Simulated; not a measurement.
Reactions of C3H7FO, SMILES `CCOCF`.

Program: an electronic-structure code. Geometries: PBE0-D4/def2-TZVP. ΔE: electronic, gas phase. CBS: MP2 limit from def2 TZ/QZ plus the TZ coupled-cluster correction, frozen cores. This one scheme is used for every species. Functionals use def2-TZVPP. B3LYP here is the variant with VWN-RPA as its local correlation; programs differ in this. For Ga outer-core shells are correlated without core-valence functions, which leaves a few kJ/mol of doubt a bond. Scalar relativity is left out up to krypton. One conformer a species, not always the lowest.

```
                                                reaction  CCSD(T)/CBS(def2) (kJ/mol)
                       `CCOCF` + `CCO` → `CCOCOCC` + H–F                          -8
                          `CCOCF` + HCl → `CCCl` + `OCF`                           ?
   `CCOCF` + `CO[Si](N)(F)F` → `CN[Si](F)(F)OC` + `COCF`                          54
 `CCOCF` + `C=C[Si](N)(O)F` → `C=C[Si](N)(F)OC` + `COCF`                           ?
                           `CCOCF` + H₂S → `FCOCS` + CH₄                          14
                       `CCOCF` + `OBO` → `CCOBO` + `OCF`                          12
`CCOCF` + `[CH3][GaH][NH2]` → `[CH3][GaH][NH]CF` + `CCO`                           1
                       `CCOCF` + `C=O` → `O=CCOCF` + CH₄                         -26
```

Problem. Fill in the missing values. (An estimate is asked.)

Solution. Computed: `CCOCF` + HCl → `CCCl` + `OCF`: -12.7 kJ/mol; `CCOCF` + `C=C[Si](N)(O)F` → `C=C[Si](N)(F)OC` + `COCF`: +69.4 kJ/mol.

Largest T1 diagnostic: 0.015, for `C=O`.

Wall-clock times of runs on species here (2 to 19 atoms): PBE0-D4/def2-TZVPP single point (21 runs), 0.15 to 9.5 s each on 2 to 4 threads, plus one NVIDIA H100 GPU for 3 of the runs; PBE0-D4/def2-TZVP vibrational analysis (14 runs), 1.2 s to 3.8 min each on 2 to 4 threads. They ran on various AMD EPYC, Arm Neoverse and Intel Xeon processors (where recorded). Some hosts and some GPUs were shared, so the times are rough. The program was a development build.
